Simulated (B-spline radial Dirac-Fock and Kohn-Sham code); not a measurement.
**Characteristic X-ray lines: Cm⁵⁸⁺**

System: Cm⁵⁸⁺, configuration [Kr] 4d2.

Calculated with an atomic code on a B-spline grid, using Dirac-Fock energy differences between relaxed states, corrected for Breit and QED terms. A line energy is the difference of two single-hole energies; the list is a selection of electric-dipole transitions between resolved j subshells. Electron correlation is not included.

```tsv
line	energy (eV)	wavelength (Å)
Kβ2'	127658.1	0.097122
Kβ2''	127279.7	0.097411
Kβ1	123556.7	0.10035
Kβ3	122417.6	0.10128
Kα1	109276.5	0.11346
Kα2	104586.5	0.11855
Lγ3	23944.8	0.51779
Lγ2	23566.4	0.52610
Lγ5	22509.6	0.55081
Lβ3	19843.4	0.62481
Lβ1	19554.9	0.63403
Lβ4	18704.3	0.66286
Lβ6	17819.6	0.69577
Lη	17445.7	0.71069
Lα1	15089.4	0.82166
Lα2	14864.9	0.83407
Lℓ	12755.7	0.97199
M1-N3	5625.9	2.2038
M1-N2	5247.6	2.3627
M2-N1	4678.5	2.6501
M3-N1	3539.4	3.5030
M4-N3	3516.7	3.5256
Mζ1	3292.2	3.7660
Mζ2	3138.4	3.9506
```
